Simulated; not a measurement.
Input for Ga2(mu-Cl)2(Me)4 (C4H12Cl2Ga2), SMILES [CH3][Ga]([CH3])[Cl].[CH3][Ga]([CH3])[Cl] (of the two monomers; the molecule is their bridged dimer), neutral, multiplicity 1, PBE-D3(BJ)/def2-SVP.

Input:
```yaml
crystal:
  periodic: [false, false, false]
  atoms:
    - {symbol: Ga, position_ang: [1.69750158, -0.00000000, -0.00154834]}
    - {symbol: Ga, position_ang: [-1.69750158, -0.00000000, -0.00154834]}
    - {symbol: Cl, position_ang: [-0.00000000, -1.69340262, 0.01099392]}
    - {symbol: C, position_ang: [2.44538999, -0.00000001, 1.80348755]}
    - {symbol: H, position_ang: [3.06928753, 0.89240707, 1.96420231]}
    - {symbol: H, position_ang: [1.63599601, -0.00000002, 2.54715617]}
    - {symbol: H, position_ang: [3.06928753, -0.89240709, 1.96420230]}
    - {symbol: C, position_ang: [2.41702367, 0.00000001, -1.81814040]}
    - {symbol: H, position_ang: [3.03829742, 0.89241159, -1.98869367]}
    - {symbol: H, position_ang: [3.03829742, -0.89241157, -1.98869368]}
    - {symbol: H, position_ang: [1.59615651, 0.00000001, -2.54915463]}
    - {symbol: Cl, position_ang: [0.00000000, 1.69340262, 0.01099395]}
    - {symbol: C, position_ang: [-2.44539000, -0.00000001, 1.80348755]}
    - {symbol: H, position_ang: [-3.06928753, 0.89240708, 1.96420230]}
    - {symbol: H, position_ang: [-3.06928753, -0.89240710, 1.96420230]}
    - {symbol: H, position_ang: [-1.63599602, -0.00000001, 2.54715616]}
    - {symbol: C, position_ang: [-2.41702366, 0.00000001, -1.81814042]}
    - {symbol: H, position_ang: [-3.03829742, 0.89241160, -1.98869368]}
    - {symbol: H, position_ang: [-1.59615650, 0.00000002, -2.54915463]}
    - {symbol: H, position_ang: [-3.03829742, -0.89241156, -1.98869368]}
basis:
  gaussian:
    orbitals: def2-SVP
hamiltonian:
  xc: pbe
  dispersion: d3bj
relax: {f_tol: 0.002, max_steps: 200}
```

Log of the run:

```
WARN dft: RAYON_NUM_THREADS=2 ignored (pool sized by the plan → 2); use --threads N
Functional definition: PBE
integrals: 0.29 GiB planned
2428 factors; their error is unknown
mean field: 1.24 GiB planned
mean field evaluation 1: about -134062.7823 eV, gradient 1.2e2 eV
mean field evaluation 2: about -134016.8909 eV, gradient 1.7e2 eV
mean field evaluation 4: about -134092.9759 eV, gradient 8.6e0 eV
mean field evaluation 8: about -134093.0576 eV, gradient 2.0e-1 eV
mean field evaluation 16: about -134093.0577 eV, gradient 2.9e-5 eV
mean field -134093.05769177 eV, -4927.8289786334 hartree, gradient 2.8e-5 eV, S^2 0.000000; 0 other end points of the search recorded, 0 dependent functions left out
the calculation of the forces begins
reference -134093.05774367 eV, -4927.8289805410 hartree; 66, 66 occupied and 150, 150 virtual orbitals, 2428 factors
relax step   1: F+E_penalty+E_count = -134093.61969210 eV  Δ(F+E_penalty+E_count) = +0.000e0 eV  max|allowed force component| = 2.261e-1 eV/Å  Δτ_max = 0.0000 Å  (31 SCF iters, accepted)
these checks for a lower state are left out or cut short: starts, cluster_reference, orbital_swaps, neighbouring_geometries, increment
integrals: 0.29 GiB planned
2428 factors; their error is unknown
mean field: 1.24 GiB planned
mean field -134093.08251496 eV, -4927.8298908691 hartree, gradient 2.2e-5 eV, S^2 0.000000; 0 other end points of the search recorded, 0 dependent functions left out
the calculation of the forces begins
reference -134093.08256698 eV, -4927.8298927805 hartree; 66, 66 occupied and 150, 150 virtual orbitals, 2428 factors
relax step   2: F+E_penalty+E_count = -134093.64119206 eV  Δ(F+E_penalty+E_count) = -2.150e-2 eV  max|allowed force component| = 5.779e-2 eV/Å  Δτ_max = 0.0253 Å  (30 SCF iters, accepted)
these checks for a lower state are left out or cut short: starts, cluster_reference, orbital_swaps, neighbouring_geometries, increment
integrals: 0.29 GiB planned
2428 factors; their error is unknown
mean field: 1.23 GiB planned
mean field evaluation 32: about -134093.0868 eV, gradient 2.3e-5 eV
mean field -134093.08677228 eV, -4927.8300473225 hartree, gradient 2.3e-5 eV, S^2 0.000000; 0 other end points of the search recorded, 0 dependent functions left out
the calculation of the forces begins
reference -134093.08682439 eV, -4927.8300492377 hartree; 66, 66 occupied and 150, 150 virtual orbitals, 2428 factors
relax step   3: F+E_penalty+E_count = -134093.64344325 eV  Δ(F+E_penalty+E_count) = -2.251e-3 eV  max|allowed force component| = 1.492e-2 eV/Å  Δτ_max = 0.0115 Å  (30 SCF iters, accepted)
these checks for a lower state are left out or cut short: starts, cluster_reference, orbital_swaps, neighbouring_geometries, increment
integrals: 0.29 GiB planned
2428 factors; their error is unknown
mean field: 1.23 GiB planned
mean field -134093.08667460 eV, -4927.8300437328 hartree, gradient 1.5e-5 eV, S^2 0.000000; 0 other end points of the search recorded, 0 dependent functions left out
the calculation of the forces begins
reference -134093.08672672 eV, -4927.8300456481 hartree; 66, 66 occupied and 150, 150 virtual orbitals, 2428 factors
relax step   4: F+E_penalty+E_count = -134093.64353313 eV  Δ(F+E_penalty+E_count) = -8.988e-5 eV  max|allowed force component| = 4.397e-3 eV/Å  Δτ_max = 0.0038 Å  (24 SCF iters, accepted)
these checks for a lower state are left out or cut short: starts, cluster_reference, orbital_swaps, neighbouring_geometries, increment
integrals: 0.29 GiB planned
2428 factors; their error is unknown
mean field: 1.23 GiB planned
mean field -134093.08654204 eV, -4927.8300388614 hartree, gradient 2.1e-5 eV, S^2 0.000000; 0 other end points of the search recorded, 0 dependent functions left out
the calculation of the forces begins
reference -134093.08659415 eV, -4927.8300407766 hartree; 66, 66 occupied and 150, 150 virtual orbitals, 2428 factors
relax step   5: F+E_penalty+E_count = -134093.64354453 eV  Δ(F+E_penalty+E_count) = -1.140e-5 eV  max|allowed force component| = 2.634e-3 eV/Å  Δτ_max = 0.0018 Å  (22 SCF iters, accepted)
these checks for a lower state are left out or cut short: starts, cluster_reference, orbital_swaps, neighbouring_geometries, increment
integrals: 0.29 GiB planned
2428 factors; their error is unknown
mean field: 1.23 GiB planned
mean field -134093.08642105 eV, -4927.8300344150 hartree, gradient 2.4e-5 eV, S^2 0.000000; 0 other end points of the search recorded, 0 dependent functions left out
the calculation of the forces begins
reference -134093.08647316 eV, -4927.8300363302 hartree; 66, 66 occupied and 150, 150 virtual orbitals, 2428 factors
relax step   6: F+E_penalty+E_count = -134093.64355120 eV  Δ(F+E_penalty+E_count) = -6.675e-6 eV  max|allowed force component| = 3.743e-3 eV/Å  Δτ_max = 0.0030 Å  (23 SCF iters, accepted)
these checks for a lower state are left out or cut short: starts, cluster_reference, orbital_swaps, neighbouring_geometries, increment
integrals: 0.29 GiB planned
2428 factors; their error is unknown
mean field: 1.23 GiB planned
mean field -134093.08631228 eV, -4927.8300304179 hartree, gradient 1.4e-5 eV, S^2 0.000000; 0 other end points of the search recorded, 0 dependent functions left out
the calculation of the forces begins
reference -134093.08636439 eV, -4927.8300323330 hartree; 66, 66 occupied and 150, 150 virtual orbitals, 2428 factors
relax step   7: F+E_penalty+E_count = -134093.64355479 eV  Δ(F+E_penalty+E_count) = -3.582e-6 eV  max|allowed force component| = 1.223e-3 eV/Å  Δτ_max = 0.0030 Å  (24 SCF iters, accepted)
integrals: 0.29 GiB planned
2428 factors; their error is unknown
mean field: 1.23 GiB planned
mean field evaluation 64: about -134093.0863 eV, gradient 1.4e-5 eV
mean field -134093.08631228 eV, -4927.8300304179 hartree, gradient 1.4e-5 eV, S^2 0.000000; 1 other end points of the search recorded, 0 dependent functions left out
the calculation of the forces begins
reference -134093.08636439 eV, -4927.8300323330 hartree; 66, 66 occupied and 150, 150 virtual orbitals, 2428 factors
Total energy: -134093.64360690 eV, -4927.8505106173 hartree
Atom 0 at     1.703065    -0.000000    -0.000892 Å, force    -0.001223     0.000000    -0.000137 eV/Å
Atom 1 at    -1.703065    -0.000000    -0.000892 Å, force     0.001223    -0.000000    -0.000137 eV/Å
Atom 2 at     0.000000    -1.717164     0.014144 Å, force    -0.000000     0.000317     0.000754 eV/Å
Atom 3 at     2.449829    -0.000000     1.819270 Å, force    -0.000437     0.000000    -0.000363 eV/Å
Atom 4 at     3.076627     0.899819     1.980332 Å, force     0.000169     0.000038    -0.000031 eV/Å
Atom 5 at     1.629015    -0.000000     2.561629 Å, force     0.000205     0.000000     0.000392 eV/Å
Atom 6 at     3.076627    -0.899819     1.980332 Å, force     0.000169    -0.000038    -0.000031 eV/Å
Atom 7 at     2.416039     0.000000    -1.834614 Å, force     0.001057     0.000000    -0.000648 eV/Å
Atom 8 at     3.039811     0.899806    -2.007137 Å, force    -0.000066     0.000029    -0.000076 eV/Å
Atom 9 at     3.039811    -0.899806    -2.007137 Å, force    -0.000066    -0.000029    -0.000076 eV/Å
Atom 10 at     1.581994     0.000000    -2.562114 Å, force    -0.000285     0.000000     0.000216 eV/Å
Atom 11 at    -0.000000     1.717164     0.014144 Å, force     0.000000    -0.000317     0.000754 eV/Å
Atom 12 at    -2.449829    -0.000000     1.819270 Å, force     0.000437    -0.000000    -0.000363 eV/Å
Atom 13 at    -3.076627     0.899819     1.980331 Å, force    -0.000169     0.000038    -0.000031 eV/Å
Atom 14 at    -3.076627    -0.899819     1.980331 Å, force    -0.000169    -0.000038    -0.000031 eV/Å
Atom 15 at    -1.629015    -0.000000     2.561629 Å, force    -0.000205     0.000000     0.000392 eV/Å
Atom 16 at    -2.416039     0.000000    -1.834615 Å, force    -0.001057    -0.000000    -0.000648 eV/Å
Atom 17 at    -3.039811     0.899806    -2.007137 Å, force     0.000066     0.000029    -0.000076 eV/Å
Atom 18 at    -1.581994     0.000000    -2.562114 Å, force     0.000285     0.000000     0.000216 eV/Å
Atom 19 at    -3.039811    -0.899806    -2.007137 Å, force     0.000066    -0.000029    -0.000076 eV/Å
Dipole moment:     0.000000     0.000000    -0.004367 e Å
```

The run converged.

Cost: about 80 core-seconds (a rough figure).
